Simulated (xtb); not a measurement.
C4H4N (SMILES [c]1ccc[nH]1), doublet, from a rough starting geometry.

Here is a job for xtb.
```
$ xtb mol.xyz --gfn 2 --uhf 1 --opt vtight --json

# file mol.xyz
9

H     -0.00440843     0.19890499     2.25406839
N     -0.04058881     0.20657822     1.17667459
C      0.03084393     1.41641016     0.45117835
C      0.00972675    -0.88176861     0.45345014
C      0.04755163     0.89537618    -0.88335129
C     -0.00462542    -0.47711457    -0.86273689
H      0.03836138    -1.91611304     0.89679388
H     -0.02419715     1.60819812    -1.77187421
H      0.00346104    -1.11320187    -1.72466594
```

Q: What does this run give for the total energy at the end of the optimisation, dipole moment?

A: 
* **total energy at the end of the optimisation**: -364.5621 eV
* **dipole moment**: 1.88 D
